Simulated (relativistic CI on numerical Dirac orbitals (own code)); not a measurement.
U⁵⁺: 5d photoemission

Computed with this model: Dirac-Coulomb-Breit CI, KLI orbitals optimised for each configuration, a model potential for QED, valence Slater integrals scaled by 0.8, multiplet model of photoemission in the sudden approximation; configurations [Rn] 5f → [Xe] 4f14 5d9 5f 6s2 6p6; 80 K; Lorentzian 0.8 eV and Gaussian 0.6 eV FWHM. Energies are those of the free ion, without screening or charge transfer. The energies are binding energies and can lie tens of eV above those of solids. S is read from ⟨S²⟩ = S(S + 1).

Computed curve for free ion, scaled to 100 at the maximum (points under 2 are left out and the grid is thinned):

| Energy (eV) | Intensity |
| --- | --- |
| 155.9 | 2.0 |
| 156.4 | 2.6 |
| 156.9 | 3.7 |
| 157.4 | 5.9 |
| 158.0 | 12.5 |
| 158.5 | 19.4 |
| 159.0 | 26.0 |
| 159.5 | 28.2 |
| 160.0 | 52.9 |
| 160.5 | 90.9 |
| 161.0 | 84.8 |
| 161.5 | 97.9 |
| 162.1 | 72.4 |
| 162.6 | 33.0 |
| 163.1 | 19.3 |
| 163.6 | 15.9 |
| 164.1 | 11.2 |
| 164.6 | 11.0 |
| 165.1 | 13.3 |
| 165.6 | 9.0 |
| 166.2 | 6.0 |
| 166.7 | 6.4 |
| 167.2 | 9.1 |
| 167.7 | 17.9 |
| 168.2 | 45.0 |
| 168.7 | 63.9 |
| 169.2 | 43.4 |
| 169.7 | 35.0 |
| 170.3 | 32.4 |
| 170.8 | 36.5 |
| 171.3 | 30.6 |
| 171.8 | 15.7 |
| 172.3 | 6.9 |
| 172.8 | 4.0 |
| 173.3 | 2.7 |
| 183.3 | 2.0 |
| 183.9 | 6.4 |
| 184.4 | 10.2 |
| 184.9 | 5.5 |
| 185.4 | 2.1 |

The ground state has S = 0.50, and the centroid lies at 164.82 eV.
